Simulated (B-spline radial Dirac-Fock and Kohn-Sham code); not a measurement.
Z = 87 (francium), transition energy 1820 keV. Calculated with a radial atomic solver, using a Dirac-Hartree-Slater potential of the neutral atom with a Latter tail (no hole, which puts coefficients of high multipoles low close above an edge), finite nucleus with surface currents. Subshells that would emit electrons below 1 keV are left out, and so is internal pair formation.

Q: A pure transition shows α(K) = 0.00451, L1/L2 = 10.7 and L1/L3 = 149. What is its multipolarity?
A. E3
B. M3
C. M2
D. E1
E. E2
F. M1
G. E4
H. M4

A: F. For comparison, α(K), L1/L2, L1/L3 are E1 0.000920, 15.5, 26.7; E2 0.00229, 6.48, 33.1; E3 0.00449, 3.67, 33.8; E4 0.00769, 2.55, 29.9; M2 0.0106, 8.73, 139; M3 0.0173, 6.82, 65.1; M4 0.0263, 5.50, 30.1.
